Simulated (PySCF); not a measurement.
PySCF job for C2H5FN2Si, SMILES N[Si@@H]1C=N[C@@H]1F, PBE/def2-TZVP. Geometry optimised at PBE0-D3(BJ)/def2-SVP. The structure was generated by enumeration; whether it is a known compound was not checked. The values are those of a single conformer.

```python
import numpy as np
from pyscf import gto, scf, dft, lo
from pyscf.data import radii
from pyscf.prop.polarizability import rks as pol

mol = gto.M(
    atom='''
    N     2.01218014    0.50122064    0.40398555
    Si    0.40950166    0.87409969   -0.05750079
    C    -1.02866299    0.50835707    1.12292020
    N    -1.55755465   -0.44144088    0.43217664
    C    -0.71383583   -0.52741846   -0.76877302
    F    -0.13374702   -1.76518516   -0.86556009
    H     2.28078980   -0.39942336    0.78036551
    H     2.80459168    1.07691542    0.15348105
    H     0.47117742    2.21445444   -0.71796534
    H    -1.48415693    0.82314573    2.07396357
    H    -1.32908747   -0.36991127   -1.67281156
    ''',
    basis='def2-TZVP',
    charge=0,
    spin=0,
    max_memory=1600,
    verbose=4,
)
mf = dft.RKS(mol, xc='pbe').density_fit(auxbasis='def2-universal-jkfit')
mf.grids.level = 3
mf.conv_tol = 1e-10
mf.max_cycle = 100
mf.kernel()
mf.analyze()

dm = mf.make_rdm1()
dma, dmb = (dm[0], dm[1]) if dm.ndim == 3 else (dm / 2, dm / 2)
S, Zs, sl = mol.intor('int1e_ovlp'), mol.atom_charges(), mol.aoslice_by_atom()[:, 2:]
def atom_sum(d, blocks=sl):
    return np.array([d[p0:p1].sum() for p0, p1 in blocks])
pop = {'Mulliken': (atom_sum(np.diag(dma @ S)), atom_sum(np.diag(dmb @ S)))}
for name, c in (('lowdin', lo.orth_ao(mol, 'lowdin', pre_orth_ao=None)), ('meta_lowdin', lo.orth_ao(mol, 'meta_lowdin'))):
    c = S @ c
    pop[name] = (atom_sum(np.diag(c.T @ dma @ c)), atom_sum(np.diag(c.T @ dmb @ c)))
orbo = mf.mo_coeff[:, mf.mo_occ > 0]
c = S @ lo.vec_lowdin(lo.iao.iao(mol, orbo), S)
ref = lo.iao.reference_mol(mol).aoslice_by_atom()[:, 2:]
pop['IAO'] = (atom_sum(np.diag(c.T @ dma @ c), ref), atom_sum(np.diag(c.T @ dmb @ c), ref))
for name, (a, b) in pop.items():
    print(name, 'charges', (Zs - a - b).round(4), 'spin', (a - b).round(4))
PS, RS = (dma + dmb) @ S, (dma - dmb) @ S
mayer = np.array([[(PS[a:b, c:d] * PS[c:d, a:b].T + RS[a:b, c:d] * RS[c:d, a:b].T).sum() for c, d in sl] for a, b in sl])
c = S @ lo.orth_ao(mol, 'lowdin', pre_orth_ao=None)
wa, wb = c.T @ dma @ c, c.T @ dmb @ c
wiberg = np.array([[2 * (wa[a:b, e:f]**2 + wb[a:b, e:f]**2).sum() for e, f in sl] for a, b in sl])
for i in range(mol.natm):
    for j in range(i):
        if max(mayer[i, j], wiberg[i, j]) > 0.1:
            print(f'bond order {mol.atom_symbol(j)}{j + 1}-{mol.atom_symbol(i)}{i + 1}: Mayer {mayer[i, j]:.3f}, Wiberg (Lowdin) {wiberg[i, j]:.3f}')
# multipoles about the centre of nuclear charge
Zn = np.array([gto.charge(mol.atom_pure_symbol(i)) for i in range(mol.natm)])
O = Zn @ mol.atom_coords() / Zn.sum()
R = mol.atom_coords() - O
with mol.with_common_orig(O):
    r, rr = mol.intor('int1e_r'), mol.intor('int1e_rr').reshape(3, 3, mol.nao, mol.nao)
dip = (Zs @ R - np.einsum('xij,ij->x', r, dma + dmb)) * 2.541746473
q2 = np.einsum('a,ax,ay->xy', Zs, R, R) - np.einsum('xyij,ij->xy', rr, dma + dmb)
quad = (1.5 * q2 - 0.5 * np.trace(q2) * np.eye(3)) * 1.3450342
print('dipole / D', dip.round(4), 'traceless quadrupole (Buckingham) / D A', quad.round(4))
# charges fitted to the electrostatic potential on shells of 1.4 to 2.0 van der Waals radii
rv = radii.VDW[Zn]
leb = dft.LebedevGrid.MakeAngularGrid(50)[:, :3]
pts = np.vstack([p for s in (1.4, 1.6, 1.8, 2.0) for i in range(mol.natm) for p in [mol.atom_coord(i) + s * rv[i] * leb]
                 for p in [p[(np.linalg.norm(p[:, None] - mol.atom_coords(), axis=2) >= s * rv - 1e-6).all(1)]]])
A = 1 / np.linalg.norm(pts[:, None] - mol.atom_coords(), axis=2)
V = A @ Zs - np.hstack([np.einsum('gij,ij->g', mol.intor('int1e_grids', grids=p), dma + dmb) for p in np.array_split(pts, 40)])
n = mol.natm
esp = np.linalg.solve(np.block([[A.T @ A, np.ones((n, 1))], [np.ones((1, n)), np.zeros((1, 1))]]), np.r_[A.T @ V, mol.charge])[:n]
print('ESP charges', esp.round(4))
p = pol.Polarizability(mf)
p.max_cycle_cphf = 60
try:
    alpha = p.polarizability()
except RuntimeError as err:
    print('polarisability failed:', err)
```

Program output:

```
PySCF version 2.14.0

[INPUT] verbose = 4
[INPUT] num. atoms = 11
[INPUT] num. electrons = 54
[INPUT] charge = 0
[INPUT] spin (= nelec alpha-beta = 2S) = 0
[INPUT] symmetry False subgroup None
[INPUT] Mole.unit = angstrom
[INPUT] Symbol           X                Y                Z      unit          X                Y                Z       unit  Magmom
[INPUT]  1 N      2.012180140000   0.501220640000   0.403985550000 AA    3.802469377889   0.947169737579   0.763422047782 Bohr   0.0
[INPUT]  2 Si     0.409501660000   0.874099690000  -0.057500790000 AA    0.773845984955   1.651809019667  -0.108660745046 Bohr   0.0
[INPUT]  3 C     -1.028662990000   0.508357070000   1.122920200000 AA   -1.943891325576   0.960655635786   2.122011637742 Bohr   0.0
[INPUT]  4 N     -1.557554650000  -0.441440880000   0.432176640000 AA   -2.943351712543  -0.834202363387   0.816695487035 Bohr   0.0
[INPUT]  5 C     -0.713835830000  -0.527418460000  -0.768773020000 AA   -1.348954216602  -0.996676442440  -1.452770459755 Bohr   0.0
[INPUT]  6 F     -0.133747020000  -1.765185160000  -0.865560090000 AA   -0.252745237777  -3.335716511547  -1.635671514454 Bohr   0.0
[INPUT]  7 H      2.280789800000  -0.399423360000   0.780365510000 AA    4.310068069702  -0.754800758154   1.474677090957 Bohr   0.0
[INPUT]  8 H      2.804591680000   1.076915420000   0.153481050000 AA    5.299910166434   2.035075203121   0.290037149811 Bohr   0.0
[INPUT]  9 H      0.471177420000   2.214454440000  -0.717965340000 AA    0.890396279879   4.184712406927  -1.356757859530 Bohr   0.0
[INPUT] 10 H     -1.484156930000   0.823145730000   2.073963570000 AA   -2.804650123575   1.555519990305   3.919223139625 Bohr   0.0
[INPUT] 11 H     -1.329087470000  -0.369911270000  -1.672811560000 AA   -2.511611313891  -0.699030990690  -3.161155706406 Bohr   0.0

nuclear repulsion = 294.106780306988
number of shells = 88
number of NR pGTOs = 333
number of NR cGTOs = 222
basis = def2-TZVP
ecp = {}


[settings echo left out]
[...]
MO #193 energy= 4.96844382406476   occ= 0
MO #194 energy= 5.07216738045332   occ= 0
MO #195 energy= 5.15436192444758   occ= 0
MO #196 energy= 5.16510431682874   occ= 0
MO #197 energy= 5.17746876946843   occ= 0
MO #198 energy= 5.32418917716004   occ= 0
MO #199 energy= 5.44272522996909   occ= 0
MO #200 energy= 5.53136582055117   occ= 0
MO #201 energy= 5.56527643857736   occ= 0
MO #202 energy= 6.18739772190561   occ= 0
MO #203 energy= 6.26697780304544   occ= 0
MO #204 energy= 6.7178155786123    occ= 0
MO #205 energy= 6.74768014169244   occ= 0
MO #206 energy= 6.75235859587485   occ= 0
MO #207 energy= 6.83491379262998   occ= 0
MO #208 energy= 6.86004117244863   occ= 0
MO #209 energy= 7.0912997786211    occ= 0
MO #210 energy= 7.13610893830312   occ= 0
MO #211 energy= 7.16834221657187   occ= 0
MO #212 energy= 8.20843138856958   occ= 0
MO #213 energy= 8.23882942452857   occ= 0
MO #214 energy= 8.63518212447708   occ= 0
MO #215 energy= 8.65758040049124   occ= 0
MO #216 energy= 8.84339834340467   occ= 0
MO #217 energy= 11.6280132013393   occ= 0
MO #218 energy= 22.0188649886137   occ= 0
MO #219 energy= 22.1652976105924   occ= 0
MO #220 energy= 31.3848976069693   occ= 0
MO #221 energy= 31.8468567982802   occ= 0
MO #222 energy= 56.7192445297813   occ= 0
 ** Mulliken pop on meta-lowdin orthogonal AOs  **
 ** Mulliken pop  **
pop of  0 N 1s            1.99989
pop of  0 N 2s            1.30770
pop of  0 N 3s            0.00158
pop of  0 N 4s            0.00200
pop of  0 N 5s            0.00012
pop of  0 N 2px           1.32708
pop of  0 N 2py           1.34103
pop of  0 N 2pz           1.68130
pop of  0 N 3px           0.00139
pop of  0 N 3py           0.00589
pop of  0 N 3pz           0.02142
pop of  0 N 4px           0.00089
pop of  0 N 4py           0.00078
pop of  0 N 4pz           0.00084
pop of  0 N 3dxy          0.00055
pop of  0 N 3dyz          0.00128
pop of  0 N 3dz^2         0.00171
pop of  0 N 3dxz          0.00063
pop of  0 N 3dx2-y2       0.00106
pop of  0 N 4dxy          0.00021
pop of  0 N 4dyz          0.00012
pop of  0 N 4dz^2         0.00023
pop of  0 N 4dxz          0.00010
pop of  0 N 4dx2-y2       0.00016
pop of  0 N 4f-3          0.00045
pop of  0 N 4f-2          0.00023
pop of  0 N 4f-1          0.00027
pop of  0 N 4f+0          0.00041
pop of  0 N 4f+1          0.00030
pop of  0 N 4f+2          0.00036
pop of  0 N 4f+3          0.00029
pop of  1 Si 1s           1.99998
pop of  1 Si 2s           1.99956
pop of  1 Si 3s           1.05025
pop of  1 Si 4s           0.00517
pop of  1 Si 5s           0.00045
pop of  1 Si 2px          1.99978
pop of  1 Si 2py          1.99978
pop of  1 Si 2pz          1.99978
pop of  1 Si 3px          0.61035
pop of  1 Si 3py          0.78203
pop of  1 Si 3pz          0.72470
pop of  1 Si 4px          0.00672
pop of  1 Si 4py          0.00879
pop of  1 Si 4pz          0.00743
pop of  1 Si 5px          0.00173
pop of  1 Si 5py          0.00071
pop of  1 Si 5pz          0.00066
pop of  1 Si 6px          0.00022
pop of  1 Si 6py          0.00008
pop of  1 Si 6pz          0.00009
pop of  1 Si 3dxy         0.00778
pop of  1 Si 3dyz         0.00719
pop of  1 Si 3dz^2        0.00699
pop of  1 Si 3dxz         0.01683
pop of  1 Si 3dx2-y2      0.00673
pop of  1 Si 4dxy         0.00131
pop of  1 Si 4dyz         0.00167
pop of  1 Si 4dz^2        0.00082
pop of  1 Si 4dxz         0.00215
pop of  1 Si 4dx2-y2      0.00368
pop of  1 Si 4f-3         0.00067
pop of  1 Si 4f-2         0.00032
pop of  1 Si 4f-1         0.00015
pop of  1 Si 4f+0         0.00063
pop of  1 Si 4f+1         0.00047
pop of  1 Si 4f+2         0.00100
pop of  1 Si 4f+3         0.00069
pop of  2 C 1s            1.99986
pop of  2 C 2s            1.12007
pop of  2 C 3s            0.00613
pop of  2 C 4s            0.00184
pop of  2 C 5s            0.00026
pop of  2 C 2px           1.06420
pop of  2 C 2py           0.94447
pop of  2 C 2pz           1.03530
pop of  2 C 3px           0.00491
pop of  2 C 3py           0.00514
pop of  2 C 3pz           0.00287
pop of  2 C 4px           0.00104
pop of  2 C 4py           0.00106
pop of  2 C 4pz           0.00098
pop of  2 C 3dxy          0.00163
pop of  2 C 3dyz          0.00282
pop of  2 C 3dz^2         0.00318
pop of  2 C 3dxz          0.00275
pop of  2 C 3dx2-y2       0.00125
pop of  2 C 4dxy          0.00042
pop of  2 C 4dyz          0.00017
pop of  2 C 4dz^2         0.00032
pop of  2 C 4dxz          0.00039
pop of  2 C 4dx2-y2       0.00020
pop of  2 C 4f-3          0.00015
pop of  2 C 4f-2          0.00063
pop of  2 C 4f-1          0.00052
pop of  2 C 4f+0          0.00047
pop of  2 C 4f+1          0.00056
pop of  2 C 4f+2          0.00023
pop of  2 C 4f+3          0.00023
pop of  3 N 1s            1.99989
pop of  3 N 2s            1.47251
pop of  3 N 3s            0.00993
pop of  3 N 4s            0.00048
pop of  3 N 5s            0.00005
pop of  3 N 2px           1.35891
pop of  3 N 2py           1.23531
pop of  3 N 2pz           1.10411
pop of  3 N 3px           0.00668
pop of  3 N 3py           0.00448
pop of  3 N 3pz           0.00454
pop of  3 N 4px           0.00065
pop of  3 N 4py           0.00046
pop of  3 N 4pz           0.00020
pop of  3 N 3dxy          0.00396
pop of  3 N 3dyz          0.00191
pop of  3 N 3dz^2         0.00078
pop of  3 N 3dxz          0.00297
pop of  3 N 3dx2-y2       0.00349
pop of  3 N 4dxy          0.00032
pop of  3 N 4dyz          0.00018
pop of  3 N 4dz^2         0.00011
pop of  3 N 4dxz          0.00016
pop of  3 N 4dx2-y2       0.00010
pop of  3 N 4f-3          0.00005
pop of  3 N 4f-2          0.00022
pop of  3 N 4f-1          0.00015
pop of  3 N 4f+0          0.00012
pop of  3 N 4f+1          0.00015
pop of  3 N 4f+2          0.00025
pop of  3 N 4f+3          0.00010
pop of  4 C 1s            1.99986
pop of  4 C 2s            1.05752
pop of  4 C 3s            0.00597
pop of  4 C 4s            0.00243
pop of  4 C 5s            0.00032
pop of  4 C 2px           1.02623
pop of  4 C 2py           0.83116
pop of  4 C 2pz           1.00853
pop of  4 C 3px           0.00525
pop of  4 C 3py           0.00824
pop of  4 C 3pz           0.00522
pop of  4 C 4px           0.00085
pop of  4 C 4py           0.00101
pop of  4 C 4pz           0.00074
pop of  4 C 3dxy          0.00440
pop of  4 C 3dyz          0.00464
pop of  4 C 3dz^2         0.00304
pop of  4 C 3dxz          0.00259
pop of  4 C 3dx2-y2       0.00289
pop of  4 C 4dxy          0.00052
pop of  4 C 4dyz          0.00042
pop of  4 C 4dz^2         0.00026
pop of  4 C 4dxz          0.00040
pop of  4 C 4dx2-y2       0.00049
pop of  4 C 4f-3          0.00025
pop of  4 C 4f-2          0.00029
pop of  4 C 4f-1          0.00019
pop of  4 C 4f+0          0.00018
pop of  4 C 4f+1          0.00080
pop of  4 C 4f+2          0.00010
pop of  4 C 4f+3          0.00045
pop of  5 F 1s            1.99995
pop of  5 F 2s            1.84436
pop of  5 F 3s            0.00443
pop of  5 F 4s            0.00061
pop of  5 F 5s            0.00003
pop of  5 F 2px           1.87417
pop of  5 F 2py           1.60156
pop of  5 F 2pz           1.94854
pop of  5 F 3px           0.00323
pop of  5 F 3py           0.00137
pop of  5 F 3pz           0.00341
pop of  5 F 4px           0.00010
pop of  5 F 4py           0.00016
pop of  5 F 4pz           0.00008
pop of  5 F 3dxy          0.00214
pop of  5 F 3dyz          0.00100
pop of  5 F 3dz^2         0.00093
pop of  5 F 3dxz          0.00020
pop of  5 F 3dx2-y2       0.00175
pop of  5 F 4dxy          0.00023
pop of  5 F 4dyz          0.00010
pop of  5 F 4dz^2         0.00011
pop of  5 F 4dxz          0.00002
pop of  5 F 4dx2-y2       0.00018
pop of  5 F 4f-3          0.00006
pop of  5 F 4f-2          0.00002
pop of  5 F 4f-1          0.00006
pop of  5 F 4f+0          0.00002
pop of  5 F 4f+1          0.00001
pop of  5 F 4f+2          0.00002
pop of  5 F 4f+3          0.00011
pop of  6 H 1s            0.74119
pop of  6 H 2s            0.00566
pop of  6 H 3s            0.00426
pop of  6 H 2px           0.00015
pop of  6 H 2py           0.00068
pop of  6 H 2pz           0.00126
pop of  7 H 1s            0.73898
pop of  7 H 2s            0.00543
pop of  7 H 3s            0.00424
pop of  7 H 2px           0.00038
pop of  7 H 2py           0.00049
pop of  7 H 2pz           0.00135
pop of  8 H 1s            1.08807
pop of  8 H 2s            0.00339
pop of  8 H 3s            0.00075
pop of  8 H 2px           0.00010
pop of  8 H 2py           0.00264
pop of  8 H 2pz           0.00064
pop of  9 H 1s            0.86708
pop of  9 H 2s            0.00542
pop of  9 H 3s            0.00300
pop of  9 H 2px           0.00032
pop of  9 H 2py           0.00010
pop of  9 H 2pz           0.00073
pop of  10 H 1s           0.87479
pop of  10 H 2s           0.00539
pop of  10 H 3s           0.00293
pop of  10 H 2px          0.00044
pop of  10 H 2py          0.00029
pop of  10 H 2pz          0.00068
 [note: PySCF takes these on meta-Lowdin orbitals]
 ** Mulliken atomic charges  **
charge of    0N =     -0.70030
charge of    1Si =      0.74263
charge of    2C =     -0.20405
charge of    3N =     -0.21323
charge of    4C =      0.02476
charge of    5F =     -0.28897
charge of    6H =      0.24680
charge of    7H =      0.24914
charge of    8H =     -0.09559
charge of    9H =      0.12334
charge of   10H =      0.11548
Dipole moment(X, Y, Z, Debye):  2.25873,  2.09198,  0.28172
Mulliken charges [-0.5777  0.3195 -0.1578 -0.0872  0.0481 -0.187   0.2384  0.2372 -0.0277
  0.1165  0.0777] spin [0. 0. 0. 0. 0. 0. 0. 0. 0. 0. 0.]
lowdin charges [-0.2265  0.1999 -0.2833  0.1264 -0.4727  0.1309  0.1621  0.1608 -0.0279
  0.1137  0.1166] spin [0. 0. 0. 0. 0. 0. 0. 0. 0. 0. 0.]
meta_lowdin charges [-0.7003  0.7426 -0.204  -0.2132  0.0248 -0.289   0.2468  0.2491 -0.0956
  0.1233  0.1155] spin [0. 0. 0. 0. 0. 0. 0. 0. 0. 0. 0.]
IAO charges [-0.8261  0.9176 -0.2557 -0.2517 -0.0213 -0.3004  0.2806  0.2827 -0.1231
  0.1524  0.145 ] spin [0. 0. 0. 0. 0. 0. 0. 0. 0. 0. 0.]
bond order N1-Si2: Mayer 1.234, Wiberg (Lowdin) 1.603
bond order Si2-C3: Mayer 0.920, Wiberg (Lowdin) 1.061
bond order Si2-N4: Mayer 0.109, Wiberg (Lowdin) 0.397
bond order C3-N4: Mayer 1.863, Wiberg (Lowdin) 2.221
bond order Si2-C5: Mayer 0.936, Wiberg (Lowdin) 0.985
bond order C3-C5: Mayer 0.039, Wiberg (Lowdin) 0.419
bond order N4-C5: Mayer 0.998, Wiberg (Lowdin) 1.302
bond order C5-F6: Mayer 1.060, Wiberg (Lowdin) 1.705
bond order N1-H7: Mayer 0.908, Wiberg (Lowdin) 0.949
bond order N1-H8: Mayer 0.916, Wiberg (Lowdin) 0.951
bond order Si2-H9: Mayer 0.906, Wiberg (Lowdin) 0.895
bond order C3-H10: Mayer 0.919, Wiberg (Lowdin) 0.900
bond order C5-H11: Mayer 0.935, Wiberg (Lowdin) 0.875
dipole / D [2.2587 2.092  0.2817] traceless quadrupole (Buckingham) / D A [[ 3.3738 -2.6756  2.2358]
 [-2.6756 -4.8601 -1.0658]
 [ 2.2358 -1.0658  1.4863]]
ESP charges [-1.0018  0.3158  0.2235 -0.4523  0.2508 -0.1943  0.4308  0.4193 -0.0719
  0.0345  0.0455]
Isotropic polarizability 62.1191988281
Polarizability anisotropy 8.13733095511
 [note: PySCF takes this from the diagonal elements only, so it depends on the axes; the off-diagonal elements (xy 6.93, xz -1.66, yz 3.81 bohr^3) are left out, and the rotationally invariant anisotropy is larger]
```

The run converged.

Cost: about 100 core-seconds (a rough figure).
